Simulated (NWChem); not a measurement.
C$_{2}$H$_{4}$BNO$_{2}$; SMILES C1OB(N)OC=1

```xyz
10

N      0.0000     0.0000    -2.0807
B      0.0000     0.0000    -0.6817
O      0.0000    -1.1396     0.1148
C      0.0000    -0.6699     1.4011
C      0.0000     0.6699     1.4011
O      0.0000     1.1396     0.1148
H      0.0000     0.8523    -2.6201
H      0.0000    -0.8523    -2.6201
H      0.0000    -1.3903     2.2159
H      0.0000     1.3903     2.2159
```
Atoms are numbered in this order, from 1.

Level: PBE0/def2-SVP (NWChem), optimised geometry, unscaled harmonic frequencies. 

| frequency (cm⁻¹) | IR intensity (km/mol) |
|---|---|
| 214 | 4.1 |
| 289 | 214.9 |
| 322 | 6.4 |
| 455 | 0.0 |
| 586 | 0.0 |
| 623 | 0.3 |
| 678 | 62.9 |
| 756 | 31.7 |
| 848 | 0.0 |
| 850 | 0.1 |
| 877 | 5.6 |
| 901 | 15.4 |
| 1120 | 38.7 |
| 1131 | 10.0 |
| 1209 | 51.2 |
| 1234 | 136.7 |
| 1404 | 58.9 |
| 1470 | 137.1 |
| 1617 | 472.4 |
| 1694 | 56.3 |
| 3286 | 2.8 |
| 3312 | 3.0 |
| 3674 | 77.8 |
| 3787 | 60.5 |

| Property | Value |
|---|---|
| zero-point energy | 46.2 kcal/mol |
| thermal correction to the enthalpy at 298.15 K (with zero-point energy) | 50.1 kcal/mol |
| heat capacity Cv | 19.4 cal/(mol K) |
| entropy at 298.15 K and 1 atm (symmetry number 2) | 71.5 cal/(mol K) |
| dipole moment | 0.65 D |

Rigid rotor and harmonic oscillator.
